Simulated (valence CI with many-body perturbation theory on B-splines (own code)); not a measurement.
Og37+: E2, M1 decay

Calculated by configuration interaction combined with many-body perturbation theory (CI+MBPT): three valence electrons over a frozen Dirac-Fock core [Xe] 4f14 5d10, radial functions for each j: 7 s, 7 p, 7 d, 7 f, 4 g, 2 h, with the one-electron correlation potential Σ1, the two-electron term Σ2, the three-electron term Σ3, Breit, model QED; selected CI, second order for the rest, scaled by the run's own slope (own B-spline code, finite nucleus).

No measured spectrum was set against this ion. As an estimate, large intervals hold to a few tenths of a per cent, small ones and those within an open d or f shell to about a per cent. Excitations out of the core, of the other parity, are not computed and may begin above about 184 eV (a cautious bound); beyond it only levels of the ground parity were kept, without lifetimes. The start configuration was taken from a lighter ion of the sequence.

Lines 1 to 50 of 120 in falling wavelength, among levels below 1483400 cm⁻¹, chosen from the decays that carry over 1 % of a level's rate. Wavelengths and rates use the calculated energies. Electric multipoles are in the length gauge, E1 and E2 with the static RPA response of the core. Weak lines are less certain than strong ones. Lines between different terms over intervals too small for the method are left out, as are lines whose strength nearly cancels. Branching is blank where the lifetime is uncertain.

Levels are named by their leading jj configuration (3d3/2^4 stands for four electrons in 3d with j = 3/2), which in mixed levels can hold well under half, so a name can repeat and another be missing. Letters in brackets count levels of one name in rising energy.

| λ vac (nm) | Upper | Lower | Type | A (s⁻¹) | Branch % |
| --- | --- | --- | --- | --- | --- |
| 852.3 | (5f5/2^2 5f7/2) J=9/2 [b] | (5f5/2^2 5f7/2) J=11/2 [b] | M1 | 1.04e+01 | 1.8 |
| 655.5 | (5f5/2^2 5f7/2) J=15/2 | (5f5/2^2 5f7/2) J=13/2 | M1 | 2.62e+01 | 100.0 |
| 480.4 | (5f5/2^3) J=5/2 | (5f5/2^3) J=3/2 | M1 | 3.91e+00 | 83.2 |
| 425.4 | (5f5/2^2 5f7/2) J=9/2 [b] | (5f5/2^2 5f7/2) J=7/2 [b] | M1 | 1.46e+02 | 24.5 |
| 408.0 | (5f5/2^2 5f7/2) J=3/2 [b] | (5f5/2^2 5f7/2) J=3/2 [a] | M1 | 1.16e+02 | 2.1 |
| 380.2 | (5f5/2^2 5f7/2) J=11/2 [b] | (5f5/2^2 5f7/2) J=13/2 | M1 | 2.79e+01 | 3.3 |
| 345.4 | (5f5/2^2 5f7/2) J=13/2 | (5f5/2^2 5f7/2) J=11/2 [a] | M1 | 3.20e+02 | 98.8 |
| 322.4 | (5f5/2 5f7/2^2) J=17/2 | (5f5/2 5f7/2^2) J=15/2 | M1 | 1.51e+02 | 1.5 |
| 270.4 | (5f5/2^2 5f7/2) J=9/2 [b] | (5f5/2^2 5f7/2) J=7/2 [a] | M1 | 7.58e+00 | 1.3 |
| 257.5 | (5f5/2^2 5f7/2) J=11/2 [b] | (5f5/2^2 5f7/2) J=9/2 [a] | M1 | 8.52e+01 | 9.9 |
| 216.8 | (5f5/2^2 5f7/2) J=7/2 [c] | (5f5/2^2 5f7/2) J=9/2 [b] | M1 | 1.41e+02 | 2.9 |
| 208.1 | (5f5/2 5f7/2^2) J=13/2 [b] | (5f5/2 5f7/2^2) J=13/2 [a] | M1 | 1.38e+02 | 1.2 |
| 197.7 | (5f5/2^2 5f7/2) J=9/2 [b] | (5f5/2^2 5f7/2) J=9/2 [a] | M1 | 1.44e+02 | 24.2 |
| 195.2 | (5f5/2^3) J=5/2 | (5f5/2^3) J=9/2 | E2 | 7.81e-01 | 16.6 |
| 181.0 | (5f5/2^2 5f7/2) J=11/2 [b] | (5f5/2^2 5f7/2) J=11/2 [a] | M1 | 8.25e+01 | 9.6 |
| 177.7 | (5f5/2 5f7/2^2) J=9/2 [c] | (5f5/2 5f7/2^2) J=7/2 [a] | M1 | 2.23e+02 | 1.6 |
| 162.7 | (5f5/2^2 5f7/2) J=7/2 [c] | (5f5/2^2 5f7/2) J=5/2 [b] | M1 | 1.26e+03 | 25.5 |
| 161.8 | (5f5/2 5f7/2^2) J=9/2 [c] | (5f5/2 5f7/2^2) J=9/2 [a] | M1 | 1.48e+02 | 1.1 |
| 161.5 | (5f5/2 5f7/2^2) J=7/2 [b] | (5f5/2^2 5f7/2) J=7/2 [c] | M1 | 2.84e+03 | 13.0 |
| 152.9 | (5f5/2 5f7/2^2) J=5/2 [c] | (5f5/2 5f7/2^2) J=5/2 [b] | M1 | 7.86e+02 | 3.0 |
| 149.9 | (5f5/2 5f7/2^2) J=7/2 [c] | (5f5/2 5f7/2^2) J=7/2 [a] | M1 | 5.43e+02 | 2.8 |
| 149.3 | (5f5/2^2 5f7/2) J=9/2 [b] | (5f5/2^2 5f7/2) J=11/2 [a] | M1 | 2.41e+01 | 4.1 |
| 143.6 | (5f5/2^2 5f7/2) J=7/2 [c] | (5f5/2^2 5f7/2) J=7/2 [b] | M1 | 6.11e+01 | 1.2 |
| 140.9 | (5f5/2 5f7/2^2) J=5/2 [c] | (5f5/2 5f7/2^2) J=3/2 [b] | M1 | 2.15e+03 | 8.3 |
| 139.1 | (5f5/2^2 5f7/2) J=5/2 [a] | (5f5/2^3) J=5/2 | M1 | 1.22e+03 | 8.7 |
| 137.7 | (5f5/2^2 5f7/2) J=3/2 [a] | (5f5/2^3) J=5/2 | M1 | 7.41e+02 | 5.7 |
| 135.2 | (5f5/2 5f7/2^2) J=9/2 [c] | (5f5/2^2 5f7/2) J=7/2 [c] | M1 | 7.96e+02 | 5.8 |
| 134.0 | (5f5/2^2 5f7/2) J=7/2 [a] | (5f5/2^3) J=5/2 | M1 | 5.78e+02 | 13.3 |
| 131.8 | (5f5/2 5f7/2^2) J=11/2 [a] | (5f5/2^2 5f7/2) J=11/2 [b] | M1 | 1.10e+03 | 5.5 |
| 128.2 | (5f5/2 5f7/2^2) J=9/2 [b] | (5f5/2^2 5f7/2) J=9/2 [b] | M1 | 4.57e+03 | 15.7 |
| 124.9 | (5f5/2 5f7/2^2) J=13/2 [a] | (5f5/2^2 5f7/2) J=13/2 | M1 | 3.42e+03 | 8.4 |
| 122.2 | (5f5/2 5f7/2^2) J=3/2 [a] | (5f5/2^2 5f7/2) J=3/2 [b] | M1 | 5.65e+02 | 1.8 |
| 120.9 | (5f5/2 5f7/2^2) J=3/2 [a] | (5f5/2^2 5f7/2) J=5/2 [b] | M1 | 1.86e+03 | 5.9 |
| 120.3 | (5f5/2^2 5f7/2) J=7/2 [c] | (5f5/2^2 5f7/2) J=7/2 [a] | M1 | 2.06e+02 | 4.2 |
| 118.4 | (5f5/2 5f7/2^2) J=7/2 [c] | (5f5/2^2 5f7/2) J=7/2 [c] | M1 | 2.82e+03 | 14.5 |
| 116.5 | (5f5/2^2 5f7/2) J=7/2 [c] | (5f5/2^2 5f7/2) J=5/2 [a] | M1 | 1.35e+03 | 27.5 |
| 115.7 | (5f5/2 5f7/2^2) J=15/2 | (5f5/2^2 5f7/2) J=15/2 | M1 | 8.24e+03 | 44.8 |
| 114.8 | (5f5/2 5f7/2^2) J=11/2 [b] | (5f5/2^2 5f7/2) J=9/2 [b] | M1 | 3.51e+03 | 21.6 |
| 114.5 | (5f5/2 5f7/2^2) J=7/2 [a] | (5f5/2^2 5f7/2) J=7/2 [b] | M1 | 2.72e+03 | 9.1 |
| 113.5 | (5f5/2^2 5f7/2) J=7/2 [b] | (5f5/2^3) J=5/2 | M1 | 1.62e+04 | 98.3 |
| 108.4 | (5f5/2 5f7/2^2) J=5/2 [a] | (5f5/2^2 5f7/2) J=3/2 [b] | M1 | 2.13e+03 | 10.5 |
| 107.9 | (5f5/2^2 5f7/2) J=5/2 [a] | (5f5/2^3) J=3/2 | M1 | 1.28e+04 | 91.2 |
| 107.3 | (5f5/2 5f7/2^2) J=5/2 [a] | (5f5/2^2 5f7/2) J=5/2 [b] | M1 | 2.23e+02 | 1.1 |
| 107.0 | (5f5/2^2 5f7/2) J=3/2 [a] | (5f5/2^3) J=3/2 | M1 | 1.23e+04 | 94.3 |
| 105.0 | (5f5/2 5f7/2^2) J=9/2 [a] | (5f5/2^2 5f7/2) J=7/2 [a] | M1 | 7.69e+03 | 22.6 |
| 104.6 | (5f7/2^3) J=15/2 | (5f5/2 5f7/2^2) J=15/2 | M1 | 1.09e+04 |  |
| 104.4 | (5f5/2^2 5f7/2) J=11/2 [a] | (5f5/2^3) J=9/2 | M1 | 2.56e+04 | 100.0 |
| 103.9 | (5f5/2^2 5f7/2) J=5/2 [b] | (5f5/2^3) J=5/2 | M1 | 9.29e+03 | 58.1 |
| 102.9 | (5f5/2^2 5f7/2) J=3/2 [b] | (5f5/2^3) J=5/2 | M1 | 5.31e+03 | 93.9 |
| 102.0 | (5f5/2 5f7/2^2) J=5/2 [c] | (5f5/2 5f7/2^2) J=3/2 [a] | M1 | 3.01e+02 | 1.2 |

Time and hardware: the calculation behind this took 1.9 min of wall time on one thread of Intel Xeon at 2.3 GHz. The host was shared with other jobs, which can slow a run.
